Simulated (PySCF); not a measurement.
Ranking problems on computed properties.

All species are isolated and taken at one optimised geometry, non-relativistic unless stated. Electronic properties by PySCF.

Dipoles, sizes and rotational constants follow the conformer. The torsions of the flexible species, by atom-mapped SMILES:
- `[OH:1][c:2]1[cH:3][cH:4][cH:5][cH:6][c:7]1[F:8]`: H–O1–C2–C3 180°
- `[CH3:1][S:2][c:3]1[cH:4][cH:5][cH:6][c:7]([CH3:8])[cH:9]1`: C1–S2–C3–C4 -2°
- `[CH3:1][CH2:2][N:3]([CH2:4][CH3:5])[N:6]([CH3:7])[SiH3:8]`: C1–C2–N3–C4 -172°, C2–N3–C4–C5 173°, C2–N3–N6–C7 -112°
- `[Cl:1][CH:2]([Cl:3])[Si@H:4]([Cl:5])[CH2:6][CH:7]1[CH2:8][CH2:9]1`: Cl1–C2–Si4–Cl5 -171°, C2–Si4–C6–C7 -177°, Si4–C6–C7–C8 154°
- `[H]/[P:7]=[C:5](\[Si:2]([CH3:1])([CH3:3])[CH3:4])[SiH3:6]`: C1–Si2–C5–Si6 0°
- `[CH3:1][S:2][c:3]1[cH:4][cH:5][c:6]([CH3:7])[cH:8][cH:9]1`: C1–S2–C3–C4 179°
- `[CH2:1]=[CH:2][C:3]1([CH:4]=[CH2:5])[SiH2:6][C@H:7]1[CH3:8]`: C1–C2–C3–C4 -114°, C2–C3–C4–C5 18°
- `[CH3:1][CH2:2]/[CH:3]=[CH:4]/[CH2:5][C:6]#[C:7][SiH3:8]`: C1–C2–C3–C4 -120°, C3–C4–C5–C6 -120°
- `[CH:1]#[C:2][CH2:3][P-:4][CH3:5]`: C2–C3–P4–C5 -67°

The conformers of `C[Si@@]1(P)C[C@H](OC=O)[SiH2]O1` aren't listed.

Problem. Rank by HOMO energy, highest first (PBE0/pcSseg-1 at GFN2-xTB geometries).
A. `CCN(CC)N(C)[SiH3]`
B. `ClC(Cl)[Si@H](Cl)CC1CC1`
C. `Oc1ccccc1F`
D. `C[Si](C)(C)/C([SiH3])=P\[H]`
E. `CSc1cccc(C)c1`
F. `C[Si@@]1(P)C[C@H](OC=O)[SiH2]O1`

Solution. E (-6.00 eV), A (-6.29 eV), C (-6.77 eV), F (-7.30 eV), D (-7.41 eV), B (-7.90 eV).

Problem. By how much do the two ends of that ranking differ?

Solution. By 1.90 eV, between `CSc1cccc(C)c1` and `ClC(Cl)[Si@H](Cl)CC1CC1`.

Problem. Rank by HOMO–LUMO gap, highest first (PBE0/pcSseg-1 at GFN2-xTB geometries).
A. `CC/C=C/CC#C[SiH3]`
B. `CSc1ccc(C)cc1`
C. `CCN(CC)N(C)[SiH3]`
D. `C=CC1(C=C)[SiH2][C@H]1C`
E. `[Si](C)(C)(C)/C(=P\[H])[SiH3]`
F. `OC1=CC=CC=C1F`
G. `CSc1cccc(C)c1`
H. `ClC(Cl)[Si@H](Cl)CC1CC1`

Solution. H (7.65 eV), A (7.35 eV), C (7.16 eV), F (6.41 eV), D (6.13 eV), G (5.86 eV), B (5.69 eV), E (5.22 eV).

Problem. By how much do the two ends of that ranking differ?

Solution. By 2.43 eV, between `ClC(Cl)[Si@H](Cl)CC1CC1` and `[H]/P=C(/[SiH3])[Si](C)(C)C`.

Problem. Rank by dipole moment, lowest first (PBE0/pcSseg-1 at GFN2-xTB geometries).
A. `CSc1cccc(C)c1`
B. `C=CC1([SiH2][C@H]1C)C=C`
C. `CCN(CC)N(C)[SiH3]`
D. `C(Cl)(Cl)[Si@H](Cl)CC1CC1`
E. `[H]/P=C(/[SiH3])[Si](C)(C)C`

Solution. C (0.51 D), B (0.79 D), A (1.13 D), E (1.44 D), D (1.60 D).

Problem. Rank by smallest rotational constant, highest first (GFN2-xTB).
A. `[H]/P=C(/[SiH3])[Si](C)(C)C`
B. `CCN(CC)N(C)[SiH3]`
C. `C=CC1(C=C)[SiH2][C@H]1C`
D. `CSC1=CC=CC(C)=C1`
E. `C(C[P-]C)#C`
F. `ClC(Cl)[Si@H](Cl)CC1CC1`

Solution. E (2.137 GHz), C (1.255 GHz), B (1.116 GHz), A (0.823 GHz), D (0.683 GHz), F (0.427 GHz).

Problem. By how much do the two ends of that ranking differ?

Solution. By 1.710 GHz, between `C#CC[P-]C` and `ClC(Cl)[Si@H](Cl)CC1CC1`.

Cost: 10 timed runs behind this (PBE0/pcSseg-1 NMR shielding; inputs of 11 to 24 atoms) took 9.8 to 78 s of wall time each (median 46 s), on one thread of various Arm Neoverse and Intel Xeon processors (where recorded). Some hosts were shared, so the times are rough.
